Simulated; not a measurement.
A set of 12 reactions (carbene extrusion), with CCSD(T)/CBS values in kJ/mol:

```
                                                         reaction     ΔE
                       `C=CC(C)=S` → `C=CC=S` + `[CH2]` (triplet)  446.2
                           `CC1SS1` → `C1SS1` + `[CH2]` (triplet)  452.3
`C[O][SnH]([Cl])[O]C` → `[CH2]` (triplet) + `C[O][SnH]([OH])[Cl]`  378.3
           `[CH3][GeH2][C]#N` → `[CH2]` (triplet) + `N#[C][GeH3]`  473.8
                       `CC(C)CCCl` → `CCCCCl` + `[CH2]` (triplet)  441.5
                 `CS[CH2][ZnH]` → `[CH2]` (triplet) + `C[S][ZnH]`  328.3
                        `C[Se]BF` → `[CH2]` (triplet) + `FB[SeH]`  433.1
                             `BC(B)C` → `BCB` + `[CH2]` (triplet)  427.3
               `NC[CH2][ZnH]` → `[CH2]` (triplet) + `N[CH2][ZnH]`  468.4
              `B[Si](C)(F)Cl` → `B[SiH](F)Cl` + `[CH2]` (triplet)  491.0
                       `CCC(O)=S` → `[CH2]` (triplet) + `CC(O)=S`  410.0
                             `BN=CC` → `BN=C` + `[CH2]` (triplet)  459.9
```

Gas-phase electronic energies from the program, PBE0-D4/def2-TZVP geometries. CBS: MP2 limit from def2 TZ/QZ plus the TZ coupled-cluster correction, frozen cores. This one scheme is used for every species. DFT in def2-TZVPP. B3LYP here is the variant with VWN-RPA as its local correlation; programs differ in this. Triplets are unrestricted, without spin–orbit coupling. def2 core potentials past Kr. For Ge, Se, Sn outer-core shells are correlated without core-valence functions, which leaves a few kJ/mol of doubt a bond. Scalar relativity is left out up to krypton. Each species was taken in one conformer, which may not be the lowest. Close contacts that the SMILES don't draw, and that count in the energies: Zn···N 2.48 Å in `NC[CH2][ZnH]`.

(1) Give the mean, mean absolute and largest difference (level minus CCSD(T)/CBS, kJ/mol) for: PBE0-D4, ωB97X-V, ωB97M-V, PBE, r2SCAN, PBE0, B3LYP, HF/def2-TZVPP, MP2/def2-TZVPP, SCS-MP2/def2-TZVPP, CCSD(T)/def2-TZVPP, HF/def2-QZVPP, MP2/def2-QZVPP, CCSD/CBS(def2). (Estimate.)

The largest T1 diagnostic in the set is 0.017, for `C=CC(C)=S` (customary mark 0.02).

CCSD(T)/CBS is a level of theory with its own doubt, and the functionals carry their triple-zeta basis error, so these figures describe this set and don't rank the functionals.

## Answers

(1) The calculation gave: 
```tsv
level	mean	mean absolute	largest
PBE0-D4	-2.8	2.8	-5.4
ωB97X-V	10.0	10.0	14.0
ωB97M-V	2.3	2.3	4.9
PBE	-0.9	2.7	-7.1
r2SCAN	-24.4	24.4	-28.3
PBE0	-9.0	9.0	-13.8
B3LYP	-19.7	19.7	-26.2
HF/def2-TZVPP	-152.0	152.0	-168.7
MP2/def2-TZVPP	3.2	3.5	6.1
SCS-MP2/def2-TZVPP	2.3	2.5	4.2
CCSD(T)/def2-TZVPP	-10.9	10.9	-12.4
HF/def2-QZVPP	-152.2	152.2	-169.1
MP2/def2-QZVPP	9.4	9.4	11.3
CCSD/CBS(def2)	-12.1	12.1	-14.6
```

Wall-clock times of runs on species here (3 to 17 atoms): PBE0-D4/def2-TZVPP single point (25 runs), 0.5 to 16 s each on 2 to 4 threads, plus one NVIDIA H100 GPU for 2 of the runs; wB97M-V/def2-TZVPP single point (25 runs), 1.6 to 30 s each on 2 to 4 threads, plus one NVIDIA H100 GPU for 2 of the runs; PBE0-D4/def2-TZVP relaxation (25 runs), 2.4 s to 2.6 min each on 2 to 4 threads, plus one NVIDIA H100 GPU for 3 of the runs; CCSD(T)/def2-QZVPP single point (2 runs), 5.5 s to 9.1 min each on 2 threads. They ran on various AMD EPYC, Arm Neoverse and Intel Xeon processors (where recorded). Some hosts and some GPUs were shared with other jobs. The program was a development build.
